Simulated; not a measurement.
Al V, 9 electrons, occupied as [He] 2s1 2p5 3s1 (not the ground configuration).

Method: non-relativistic Kohn-Sham, BLYP, spin-unpolarised, spherical densities, point nucleus; computed with a radial shooting solver on a logarithmic mesh with Libxc functionals.

Energy parts (hartree):
| part | energy |
|---|---|
| total | -231.07849 |
| kinetic | 230.78867 |
| electron-nucleus | -524.98348 |
| Hartree | 78.92442 |
| exchange-correlation | -15.80810 |

Orbitals (lengths in bohr, moments of r in powers of bohr; r(90%) holds 90 % of the orbital's charge):
| orbital | occ. | eigenvalue (hartree) | <r^2> | r(90%) | <r^4> | <1/r> |
|---|---|---|---|---|---|---|
| 1s | 2 | -59.33831 | 0.01950 | 0.215 | 0.0009823 | 12.59 |
| 2s | 1 | -7.09558 | 0.4152 | 0.924 | 0.3085 | 2.472 |
| 2p | 5 | -5.77207 | 0.3705 | 0.905 | 0.2888 | 2.384 |
| 3s | 1 | -1.98507 | 3.410 | 2.54 | 17.59 | 0.8105 |

The highest occupied level is 3s at -54.017 eV. The electron density at the nucleus is 1373 e/bohr^3. Summed over all electrons, <r^2> = 5.717 bohr^2, which gives a Langevin (diamagnetic) susceptibility term of -4.53 x 10^-6 cm^3/mol.

The run behind this needed 0.06 s of wall time on one thread (processor not recorded).
